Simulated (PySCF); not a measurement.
C5H5In, charge -1, doublet, at the geometry of the source list (a state made from the parent by changing its charge; the spin is typed, not shown lowest) (all electrons, no relativity) (in this run its highest filled SCF level lies above zero, so its values depend strongly on the basis, on diffuse functions most of all); HF/STO-3G in PySCF.

PySCF was given this input:
```python
from pyscf import gto, scf

mol = gto.Mole()
mol.atom = '''
    In    1.501800    0.151700   -1.546400
    C     0.369900   -1.040900    0.483500
    C    -0.638200   -0.901100   -0.483900
    C    -0.919200    0.469000   -0.623200
    C    -0.083900    1.174800    0.257200
    C     0.713800    0.241200    0.941200
    H     0.727000   -1.974500    0.893000
    H    -1.190700   -1.707400   -0.944100
    H    -1.723600    0.891100   -1.207500
    H    -0.135200    2.233100    0.466700
    H     1.378200    0.463100    1.763700
'''
mol.basis = 'sto-3g'
mol.charge = -1
mol.spin = 1
mol.verbose = 4
mol.build()

mf = scf.UHF(mol)
mf.kernel()
mf.analyze()
```

### Question
Write the output that PySCF gives for this input, abridged.

### Answer

```
PySCF version 2.14.0

[INPUT] verbose = 4
[INPUT] num. atoms = 11
[INPUT] num. electrons = 85
[INPUT] charge = -1
[INPUT] spin (= nelec alpha-beta = 2S) = 1
[INPUT] symmetry False subgroup None
[INPUT] Mole.unit = angstrom
[INPUT] Symbol           X                Y                Z      unit          X                Y                Z       unit  Magmom
[...]
nuclear repulsion = 486.826905845756
number of shells = 31
number of NR pGTOs = 171
number of NR cGTOs = 57
basis = sto-3g
ecp = {}

******** <class 'pyscf.scf.uhf.UHF'> ********
method = UHF
initial guess = minao
damping factor = 0
level_shift factor = 0
DIIS = <class 'pyscf.scf.diis.CDIIS'>
diis_start_cycle = 1
diis_space = 8
diis_damp = 0
SCF conv_tol = 1e-09
SCF conv_tol_grad = None
SCF max_cycles = 50
direct_scf = True
direct_scf_tol = 1e-13
number electrons alpha = 43  beta = 42
Set gradient conv threshold to 3.16228e-05
init E= -5859.21667952709

cycle= 1 E= -5872.25899021563  delta_E=  -13  |g|= 0.46  |ddm|= 3.39
cycle= 2 E= -5872.50198292424  delta_E= -0.243  |g|= 0.109  |ddm|= 0.931
cycle= 3 E= -5872.5130249791  delta_E= -0.011  |g|= 0.0245  |ddm|= 0.226
cycle= 4 E= -5872.51383809765  delta_E= -0.000813  |g|= 0.00703  |ddm|= 0.0535
cycle= 5 E= -5872.51393709003  delta_E= -9.9e-05  |g|= 0.00323  |ddm|= 0.022
cycle= 6 E= -5872.51396455005  delta_E= -2.75e-05  |g|= 0.00223  |ddm|= 0.011
cycle= 7 E= -5872.51398936497  delta_E= -2.48e-05  |g|= 0.00175  |ddm|= 0.0132
cycle= 8 E= -5872.5140110157  delta_E= -2.17e-05  |g|= 0.00145  |ddm|= 0.0134
cycle= 9 E= -5872.51403204595  delta_E= -2.1e-05  |g|= 0.00114  |ddm|= 0.016
cycle= 10 E= -5872.5140564285  delta_E= -2.44e-05  |g|= 0.000411  |ddm|= 0.0321
cycle= 11 E= -5872.51405909553  delta_E= -2.67e-06  |g|= 9.23e-05  |ddm|= 0.013
cycle= 12 E= -5872.51405913992  delta_E= -4.44e-08  |g|= 3.23e-05  |ddm|= 0.00113
cycle= 13 E= -5872.51405914492  delta_E= -4.99e-09  |g|= 1.43e-05  |ddm|= 0.000342
cycle= 14 E= -5872.51405914577  delta_E= -8.54e-10  |g|= 8.21e-06  |ddm|= 9.38e-05
Extra cycle  E= -5872.51405914599  delta_E= -2.15e-10  |g|= 5.87e-06  |ddm|= 3.92e-05
converged SCF energy = -5872.51405914599  <S^2> = 0.76927768  2S+1 = 2.0191857
**** SCF Summaries ****
Total Energy =                       -5872.514059145985811
Nuclear Repulsion Energy =             486.826905845755675
One-electron Energy =                -9125.017271344793699
Two-electron Energy =                 2765.676306353052496
Two-electron Coulomb Energy =         2948.699835964209342
[...]
spin_pop of  1 C 2s        0.01407
spin_pop of  1 C 2px       0.06762
spin_pop of  1 C 2py       0.00851
spin_pop of  1 C 2pz       0.06456
spin_pop of  2 C 1s        0.00000
spin_pop of  2 C 2s       -0.00841
spin_pop of  2 C 2px      -0.03344
spin_pop of  2 C 2py      -0.00474
spin_pop of  2 C 2pz      -0.04366
spin_pop of  3 C 1s       -0.00000
spin_pop of  3 C 2s        0.00430
spin_pop of  3 C 2px       0.01787
spin_pop of  3 C 2py       0.00535
spin_pop of  3 C 2pz       0.01759
spin_pop of  4 C 1s       -0.00000
spin_pop of  4 C 2s        0.00343
spin_pop of  4 C 2px       0.00976
spin_pop of  4 C 2py       0.00270
spin_pop of  4 C 2pz       0.01963
spin_pop of  5 C 1s        0.00000
spin_pop of  5 C 2s       -0.00807
spin_pop of  5 C 2px      -0.03840
spin_pop of  5 C 2py      -0.00795
spin_pop of  5 C 2pz      -0.03238
spin_pop of  6 H 1s       -0.00944
spin_pop of  7 H 1s        0.00516
spin_pop of  8 H 1s       -0.00275
spin_pop of  9 H 1s       -0.00217
spin_pop of  10 H 1s        0.00497
 ** Mulliken Spin Density (per atom)  **
spin density of  0 In =      0.94589
spin density of  1 C =      0.15476
spin density of  2 C =     -0.09026
spin density of  3 C =      0.04511
spin density of  4 C =      0.03552
spin density of  5 C =     -0.08680
spin density of  6 H =     -0.00944
spin density of  7 H =      0.00516
spin density of  8 H =     -0.00275
spin density of  9 H =     -0.00217
spin density of  10 H =      0.00497
 ** Mulliken pop alpha/beta on meta-lowdin orthogonal AOs **
 ** Mulliken pop       alpha | beta **
In total            43.00000 | 42.00000
 ** Mulliken atomic charges   ( Nelec_alpha | Nelec_beta ) **
charge of  0In =     -0.42676  (    25.18632     24.24043 )
charge of  1C =     -0.10964  (     3.13220      2.97744 )
charge of  2C =     -0.11404  (     3.01189      3.10215 )
charge of  3C =     -0.10960  (     3.07735      3.03224 )
charge of  4C =     -0.10978  (     3.07265      3.03713 )
charge of  5C =     -0.11380  (     3.01350      3.10030 )
charge of  6H =     -0.00378  (     0.49717      0.50661 )
charge of  7H =     -0.00324  (     0.50420      0.49904 )
charge of  8H =     -0.00309  (     0.50017      0.50292 )
charge of  9H =     -0.00306  (     0.50044      0.50261 )
charge of  10H =     -0.00323  (     0.50410      0.49913 )

WARN: System has nonzero charge -1; the dipole moment is origin-dependent.
Location of origin: [0. 0. 0.]

Dipole moment(X, Y, Z, Debye): -4.51752, -0.43633,  4.63679
```
